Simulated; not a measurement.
Results of a calculation; reference values are marked as such.
Md XXIX, configuration [Xe] 4f14 5d3 6p2 (not the ground configuration). Code: a radial shooting solver on a logarithmic mesh with Libxc functionals. Model: Dirac Kohn-Sham, PBEsol, spin-unpolarised, spherical densities, point nucleus; open shells are shared between the two j in proportion to 2j + 1.

Normalised radial functions P(r) = r R(r) (large component), r in bohr:

```
   r/bohr * 5d3/2, o 5d5/2 (the largest magnitude, 1.51, reaches the edge; | marks zero, & curves that meet)
 0.001308                             &
 0.001731                             &
  0.00229                             &
  0.00303                             &
 0.003977                             &
 0.005263                             &
 0.006963                             &
  0.00914                             &
  0.01209                             |&
    0.016                             |&
    0.021                             | &
  0.02779                             |  o*
  0.03677                             |     &
  0.04865                             |        &
  0.06386                             |          o*
  0.08449                             |          *o
   0.1118                             |     *o
   0.1467                         * o |
   0.1942               *o            |
   0.2569             o*              |
   0.3372                        o *  |
   0.4461                             |             o *
   0.5903                             |                         o*
    0.781                             |                    *o
    1.025                             |         &
    1.356                             | &
    1.795                             &
    2.356                             &
    3.117                             &
```

5d3/2: eigenvalue -850.41 eV, 2 radial nodes at r = 0.134, 0.354 bohr, <r> = 0.627 bohr, 90 % of the charge inside 0.889 bohr. 5d5/2: eigenvalue -829.19 eV, 2 radial nodes at r = 0.139, 0.365 bohr, <r> = 0.644 bohr, 90 % of the charge inside 0.911 bohr.

The run behind this needed 0.18 s of wall time on one thread (processor not recorded).
